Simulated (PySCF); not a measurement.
Telling isomers of C5H4O3 apart by NMR

[PySCF 2.14.0 with density-fitted response routines: GIAO PBE0/pcSseg-1 shieldings; geometry from GFN2-xTB; non-relativistic; no solvent; one computed conformer; fast rotation and ring inversion assumed for equivalent nuclei]

δ = σ(ref) − σ, references computed at the same level: 1H and 13C vs TMS. Where no couplings were computed, multiplicities follow the n + 1 count of equivalent neighbours, and m marks all less simple cases (inequivalent or close neighbours, rings, F or P nearby). Acid and N–H amide carbonyl carbons lie up to 10 ppm further downfield in solution (hydrogen bonding). Shifts are as computed. Against solution values, carbons near 30 ppm lie about +3 ppm off and those near 130 ppm about +5 ppm. Of 1211 compounds with measured shifts, 218 miss one by over three times the rms of a fit or turn the order of signals round; such compounds aren't used in these exercises. OH and NH positions are gas-phase values without hydrogen bonding to other molecules.

(1) Tabulate the signals of `O=C(O)c1ccoc1`, `O=CC1=COC=CO1`, `O=COC1=CC(=O)C1`, `O=C(O)c1ccco1` and their relative energies.

(2) What is the quickest way to tell O=C(O)c1ccoc1 from O=CC1=COC=CO1?

(3) What is the quickest way to tell O=COC1=CC(=O)C1 from O=C(O)c1ccco1?

(4) What is the quickest way to tell O=C(O)c1ccoc1 from O=C(O)c1ccco1?

## Answers

(1) 
```tsv
SMILES	carbon types	δC	δH	E rel. (kcal/mol)
O=C(O)c1ccoc1	2×C 3×CH	167.5, 155.9, 147.5, 125.1, 119.0	8.31 (m, 1H), 7.50 (m, 1H), 7.11 (m, 1H), 6.21 (br s, 1H)	0.0
O=CC1=COC=CO1	1×C 4×CH	189.6, 147.1, 140.8, 139.5, 131.6	9.28 (s, 1H), 6.60 (s, 1H), 5.72 (d, 1H), 5.41 (d, 1H)	52.9
O=COC1=CC(=O)C1	2×C 2×CH 1×CH2	184.7, 178.4, 161.5, 130.4, 53.7	8.29 (s, 1H), 5.99 (s, 1H), 3.43 (s, 2H)	32.5
O=C(O)c1ccco1	2×C 3×CH	162.8, 151.3, 150.0, 129.6, 119.1	7.79 (m, 1H), 7.63 (m, 1H), 6.84 (m, 1H), 6.17 (br s, 1H)	0.7
```

Energies are electronic energies at PBE0/pcSseg-1 on these geometries, without zero-point or thermal terms, each for the one conformer computed, which needn't be the lowest.

(2) Both give the same number of carbon signals, but DEPT or the intensities differ. The first has a carboxylic acid carbon (C) at 167.5 ppm, the second an aldehyde carbonyl carbon (CH) at 189.6 ppm. In the proton spectra the most deshielded non-exchanging signals are 8.31 (m, 1H) and 9.28 (s, 1H).

(3) Both give the same number of carbon signals, but DEPT or the intensities differ. The first has an sp3 CH2 α to a carbonyl at 53.7 ppm, the second a substituted aromatic carbon next to the ring oxygen (C) at 150.0 ppm. Their most deshielded carbons lie at 184.7 and 162.8 ppm. In the proton spectra the most deshielded non-exchanging signals are 8.29 (s, 1H) and 7.79 (m, 1H).

(4) Both give the same number of carbon signals, with the same numbers of each carbon type, so the positions decide. The first has a substituted aromatic carbon (C) at 125.1 ppm, the second a substituted aromatic carbon next to the ring oxygen (C) at 150.0 ppm. Their most deshielded carbons lie at 167.5 and 162.8 ppm. In the proton spectra the most deshielded non-exchanging signals are 8.31 (m, 1H) and 7.79 (m, 1H).

Run times: 4 timed runs behind this (PBE0/pcSseg-1 NMR shielding; inputs of 12 atoms) took 14 to 26 s of wall time each, on one thread of Intel Xeon Platinum 8259CL (where recorded). Some hosts were shared with other jobs, which can slow a run.
